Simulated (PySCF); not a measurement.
This PySCF input asks for the NMR shieldings of SMILES [CH2](C(C#CC=C)=C)[GeH3], C7H10Ge; the geometry comes from GFN2-xTB.

```python
import basis_set_exchange as bse
import numpy as np
from pyscf import gto, dft
from pyscf.prop import nmr

atoms = """
C     3.632754    0.591106    0.021422
C     2.929285   -0.306762   -0.663120
C     1.558402   -0.541250   -0.455443
C     0.380108   -0.765510   -0.305421
C    -0.995207   -1.001782   -0.085160
C    -1.644639   -1.956512   -0.753205
C    -1.656081   -0.099311    0.909704
Ge   -1.933972    1.707504    0.146127
H     3.178613    1.198462    0.786825
H     4.681822    0.745681   -0.164214
H     3.394348   -0.912053   -1.432656
H    -1.144935   -2.579719   -1.475037
H    -2.692527   -2.142246   -0.586734
H    -2.618523   -0.515345    1.212449
H    -1.031089   -0.004891    1.800333
H    -2.840144    1.649414   -1.041564
H    -2.560803    2.619023    1.156546
H    -0.646172    2.320511   -0.295837
"""
names = dict.fromkeys(["C", "Ge", "H"], "pcSseg-1")
basis = {el: gto.basis.parse(bse.get_basis(n, elements=[el], fmt="nwchem")) for el, n in names.items()}
mol = gto.M(atom=atoms, basis=basis, charge=0, verbose=0)
mf = dft.RKS(mol, xc="PBE0")
mf.grids.level = 2
mf.grids.alignment = dft.numint.BLKSIZE   # the property module wants whole blocks of grid points
mf.conv_tol = 1e-9
mf.kernel()

calc = nmr.RKS(mf)   # GIAO
C = mf.mo_coeff
Co = C[:, mf.mo_occ > 0]
resp = mf.gen_response(singlet=True, hermi=2)
def vind(x):   # induced exchange potential for any number of trial vectors
    d = np.einsum("pi,xij,qj->xpq", C, 2 * x.reshape(-1, C.shape[1], Co.shape[1]), Co, optimize=True)
    return np.einsum("xpq,pi,qj->xij", resp(d - d.transpose(0, 2, 1)), C, Co, optimize=True).ravel()
mo1, _ = nmr.rhf.solve_mo1(calc, with_cphf=vind)
sigma = calc.kernel(mo1)
for i, s in enumerate(sigma):   # ppm
    print("%2d %-2s %9.2f" % (i, mol.atom_pure_symbol(i), np.trace(s) / 3))
```

**Question.** What are the results?

**Answer.** 
```
 0 C      50.92
 1 C      61.74
 2 C      87.49
 3 C      85.64
 4 C      49.74
 5 C      58.79
 6 C     162.42
 7 Ge   1552.99
 8 H      25.68
 9 H      25.88
10 H      25.44
11 H      26.07
12 H      26.10
13 H      29.58
14 H      29.62
15 H      28.32
16 H      28.04
17 H      27.85
```

These numbers come from an equivalent density-fitted implementation of the same equations, which agrees with the script to about 0.01 ppm for H and up to a few tenths of a ppm for heavy atoms, so last digits may differ.

Relativistic effects, spin–orbit coupling among them, are left out; they matter for Ge and for the light atoms bonded to it.

Size and cost of the density-fitted run: 210 basis functions, 78 s wall time on 1 thread of an Arm Neoverse N1, shared host; peak memory 1 GiB.
